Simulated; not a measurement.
Sg+, configuration [Rn] 5f14 6d3 7s2. All-electron calculation, non-relativistic Kohn-Sham, PW91, spin-unpolarised, spherical densities, point nucleus; relativity is left out, which matters for an element this heavy. Program: a radial shooting solver on a logarithmic mesh with Libxc functionals.

Normalised radial functions P(r) = r R(r), r in bohr:

r	6d
0.001053	0.0000
0.001438	0.0000
0.001981	0.0000
0.002728	0.0001
0.003756	0.0003
0.005173	0.0008
0.007067	0.0018
0.009733	0.0044
0.0134	0.0100
0.01846	0.0220
0.02542	0.0449
0.03473	0.0823
0.04782	0.1339
0.06586	0.1768
0.09069	0.1596
0.1249	0.0315
0.1706	-0.1617
0.235	-0.2432
0.3236	-0.0360
0.4456	0.2967
0.6137	0.3255
0.8451	-0.0819
1.155	-0.5664
1.59	-0.7903
2.19	-0.6760
3.015	-0.4069
4.153	-0.1689
5.673	-0.0452
7.813	-0.0064
10.76	-0.0004

6d: eigenvalue -15.055 eV, 3 radial nodes at r = 0.132, 0.335, 0.804 bohr, <r> = 2.02 bohr, 90 % of the charge inside 3.06 bohr.

The calculation behind this took 0.21 s of wall time on one thread (processor not recorded).
